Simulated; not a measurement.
The seaborgium ion Sg+, configuration [Rn] 5f14 6d3 7s2 (the NIST ground configuration).

Method: scalar-relativistic Kohn-Sham, r2SCAN, spin-polarised, spherical densities, finite nucleus; open shells are filled with parallel spins first (spin-orbit coupling, left out, can overturn this in heavy ions); meta-GGA in the generalised Kohn-Sham scheme; Fermi nuclear charge, rms radius 5.97 fm (estimated from 0.836 A^(1/3) + 0.57 fm); computed with a radial shooting solver on a logarithmic mesh with Libxc functionals.

Energy parts (eV):
total: -1100951.47
kinetic: 1394894.57
electron-nucleus: -2877549.36
Hartree: 398405.53
exchange-correlation: -16702.20

Orbitals (lengths in bohr, moments of r in powers of bohr; r(max) is where P^2 peaks):
orbital  occ.  eigenvalue (eV)    r(max)
1s down     1        -165879.5  0.006074
1s up       1        -165879.5  0.006074
2s up       1        -32929.79   0.03812
2s down     1        -32929.69   0.03812
2p up       3        -25665.25   0.03432
2p down     3        -25665.16   0.03432
3s up       1        -8705.879    0.1093
3s down     1        -8705.877    0.1093
3p up       3        -6745.071    0.1160
3p down     3        -6745.066    0.1160
3d up       5        -5407.155   0.09582
3d down     5        -5407.106   0.09582
4s up       1        -2417.760    0.2424
4s down     1        -2417.703    0.2424
4p up       3        -1780.187    0.2664
4p down     3        -1780.149    0.2664
4d up       5        -1267.914    0.2690
4d down     5        -1267.858    0.2690
4f up       7        -771.2973    0.2286
4f down     7        -771.2401    0.2286
5s up       1        -594.2271    0.4887
5s down     1        -594.0397    0.4887
5p up       3        -387.4443    0.5521
5p down     3        -387.3030    0.5522
5d up       5        -206.1571    0.6103
5d down     5        -206.0531    0.6104
6s up       1        -101.6848     1.002
6s down     1        -100.9797    0.9994
6p up       3         -51.2523     1.222
6p down     3         -49.4796     1.212
5f up       7         -39.6309    0.7022
5f down     7         -39.2752    0.7018
7s up       1         -15.1332     2.424
7s down     1         -13.3280     2.513
6d up       3         -12.8617     1.698
6d down     0         -10.3951     1.685
7p up       0          -6.7966     3.325
7p down     0          -5.9306     3.353

The highest occupied level is 6d up at -12.862 eV. For comparison, the ionisation energy in NIST's Atomic Spectra Database is 17.1 eV (semi-empirical). In exact Kohn-Sham theory the highest level is minus the ionisation energy, but local and semilocal functionals leave it too shallow, through self-interaction and a potential that decays too fast; potentials with the right tail come closer.

The run behind this took 0.4 s on one thread (processor not recorded).
